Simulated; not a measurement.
Results of a calculation; reference values are marked as such.
Ac58+, configuration [Ar] 3d10 4s2 4p1. Level of theory: non-relativistic Kohn-Sham, LDA (Slater exchange, Perdew-Wang correlation), spin-unpolarised, spherical densities, point nucleus; relativity is left out, which matters for an element this heavy (a radial shooting solver on a logarithmic mesh with Libxc functionals).

Unscreened Slater integrals over Kohn-Sham orbitals (hartree).

\begin{tabular}{lr}
integral & value \\ \hline
F0(4p,4p) & 2.7440 \\
F2(4p,4p) & 1.4247 \\
F0(4p,4s) & 2.7177 \\
G1(4p,4s) & 1.8121 \\
F0(4p,3d) & 3.4782 \\
F2(4p,3d) & 1.0141 \\
G1(4p,3d) & 0.32749 \\
G3(4p,3d) & 0.33259 \\
F0(4p,3p) & 3.3885 \\
F2(4p,3p) & 1.1100 \\
G0(4p,3p) & 0.29629 \\
G2(4p,3p) & 0.35978 \\
F0(4s,4s) & 2.6945 \\
F0(4s,3d) & 3.4084 \\
G2(4s,3d) & 0.30706 \\
F0(4s,3p) & 3.3247 \\
G1(4s,3p) & 0.34705 \\
F0(3d,3d) & 6.3527 \\
F2(3d,3d) & 3.2844 \\
F4(3d,3d) & 2.1244 \\
F0(3d,3p) & 5.7901 \\
F2(3d,3p) & 2.7640 \\
G1(3d,3p) & 2.8654 \\
G3(3d,3p) & 1.9370 \\
F0(3p,3p) & 5.4599 \\
F2(3p,3p) & 2.7547 \\
\end{tabular}

Derived for the open shells (J is the average intra-shell exchange parameter used in DFT+U). 4p: J = F2/5 = 0.2849 hartree.

Cost: the run behind this took 0.09 s of wall time on one thread (processor not recorded).
